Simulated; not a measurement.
BFH4O2Si (`BO[SiH](O)F`). Total charge 0; spin multiplicity 1.

```xyz
9

B     1.341    0.512    1.228
O     0.208   -0.121    0.853
Si   -0.473   -0.423   -0.598
O    -1.899    0.344   -0.594
F    -0.691   -1.990   -0.716
H     1.583    0.580    2.398
H     2.070    0.983    0.396
H     0.412   -0.019   -1.704
H    -2.550    0.134   -1.264
```

List the harmonic frequencies (cm⁻¹, unscaled) at PBE0-D4/def2-TZVP. (An estimate is asked.)

Computed: 40, 132, 166, 222, 298, 341, 409, 753, 774, 840, 848, 949, 991, 1026, 1062, 1235, 1391, 2286, 2548, 2649, 3939.

Is this a minimum?

Yes, all 21 modes are real.

Give the ideal-gas thermochemistry at 298.15 K and 1 bar (rigid rotor, harmonic oscillator; point group C1, symmetry number 1).

Zero-point energy 137.0 kJ/mol; H(298) − E = 158.0 kJ/mol; entropy 348.2 J/(mol·K), of which translation 165.5, rotation 109.9, vibration 72.9; G(298) − E = 54.2 kJ/mol. Modes under 100 cm⁻¹ are hindered rotations or soft bends, so the harmonic entropy is rough.

Rotational constants (cm⁻¹)?

0.2267, 0.1041, 0.07939.

Wall times of runs on this molecule (9 atoms): PBE0-D4/def2-TZVP relaxation, 66 s; PBE0-D4/def2-TZVP vibrational analysis, 2.1 min. They ran on 2 threads of Arm Neoverse V2. The hosts were shared, so the times are rough. The program was a development build.
